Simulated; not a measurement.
Geometry (Å), basis def2-TZVPD:
```xyz
3

Sr     0.29501    -0.11246    -0.18468
F     -0.86562     1.63285    -0.84769
F     -0.37999    -1.15804     1.62746
```

Output of a run of the program:

```
WARN dft: RAYON_NUM_THREADS=1 ignored (pool sized by the plan → 1); use --threads N
Functional definition: wB97X-V
integrals: 0.05 GiB planned
707 factors; their error is unknown
integrals: 0.09 GiB planned
215 factors; integrals over basis functions are off by at most 2.8e-5 eV
mean field: 0.61 GiB planned
mean field evaluation 1: about -6273.7214 eV, gradient 7.2e0 eV
mean field evaluation 2: about -6274.3138 eV, gradient 2.0e0 eV
mean field evaluation 4: about -6274.4641 eV, gradient 9.6e-1 eV
mean field evaluation 8: about -6274.4871 eV, gradient 3.9e-2 eV
mean field evaluation 16: about -6274.5006 eV, gradient 4.2e-4 eV
mean field -6274.50056430 eV, -230.5836427289 hartree, gradient 2.6e-5 eV, S^2 0.750157; 1 other end points of the search recorded, 0 dependent functions left out
the calculation of the forces begins
reference -6274.50056631 eV, -230.5836428028 hartree; 15, 14 occupied and 98, 99 virtual orbitals, 707 factors
Total energy: -6274.50056631 eV, -230.5836428028 hartree
Atom 0 at     0.295014    -0.112455    -0.184683 Å, force     0.065547    -0.024986    -0.041033 eV/Å
Atom 1 at    -0.865624     1.632850    -0.847686 Å, force    -0.037708     0.040849    -0.004632 eV/Å
Atom 2 at    -0.379992    -1.158040     1.627461 Å, force    -0.027839    -0.015864     0.045665 eV/Å
Dipole moment:    -0.255277     0.097308     0.159807 e Å
```

Problem. Write an input that produces this run.

Solution. This is not unique; one that fits is 
Input:
```yaml
crystal:
  periodic: [false, false, false]
  atoms:
    - {symbol: Sr, position_ang: [0.29501425, -0.11245517, -0.18468336]}
    - {symbol: F, position_ang: [-0.86562395, 1.63285047, -0.84768634]}
    - {symbol: F, position_ang: [-0.37999178, -1.15803974, 1.62746054]}
basis:
  gaussian:
    orbitals: def2-TZVPD
hamiltonian:
  xc: {name: wB97X-V}
total_charge: -1
magnetization: {spin_polarized: true, initial_magnetization: 1}
output: {forces: true}
```
